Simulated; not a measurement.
All-electron atom: the sulfur ion S+ in [Ne] 3s2 3p3.

Calculated with a radial shooting solver on a logarithmic mesh with Libxc functionals: Dirac Kohn-Sham, RPBE, spin-unpolarised, spherical densities, finite nucleus; open shells fill j = l - 1/2 first; Fermi nuclear charge, rms radius 3.2611 fm.

Energy parts (hartree):
total: -398.75691
kinetic: 400.55206
electron-nucleus: -944.87510
Hartree: 170.86260
exchange-correlation: -25.29646

Orbitals (lengths in bohr, moments of r in powers of bohr):
[
 {"orbital": "1s1/2", "occ.": "2", "eigenvalue (hartree)": "-88.86961", "<r^2>": "0.01262", "small-component weight": "3.24e-03"},
 {"orbital": "2s1/2", "occ.": "2", "eigenvalue (hartree)": "-8.21571", "<r^2>": "0.2722", "small-component weight": "4.93e-04"},
 {"orbital": "2p1/2", "occ.": "2", "eigenvalue (hartree)": "-6.21112", "<r^2>": "0.2426", "small-component weight": "4.71e-04"},
 {"orbital": "2p3/2", "occ.": "4", "eigenvalue (hartree)": "-6.16470", "<r^2>": "0.2450", "small-component weight": "4.68e-04"},
 {"orbital": "3s1/2", "occ.": "2", "eigenvalue (hartree)": "-1.01457", "<r^2>": "3.097", "small-component weight": "7.71e-05"},
 {"orbital": "3p1/2", "occ.": "2", "eigenvalue (hartree)": "-0.61851", "<r^2>": "4.226", "small-component weight": "5.93e-05"},
 {"orbital": "3p3/2", "occ.": "1", "eigenvalue (hartree)": "-0.61493", "<r^2>": "4.257", "small-component weight": "5.89e-05"}
]

The highest occupied level is 3p3/2 at -16.733 eV. For comparison, the ionisation energy in NIST's Atomic Spectra Database is 23.338 eV (measured). In exact Kohn-Sham theory the highest level is minus the ionisation energy, but local and semilocal functionals leave it too shallow, through self-interaction and a potential that decays too fast; potentials with the right tail come closer.

Beside tabulated values, note that spin-unpolarised runs miss the spin-polarisation part of the exchange energy of open shells.

The calculation behind this took 0.09 s of wall time on one thread (processor not recorded).
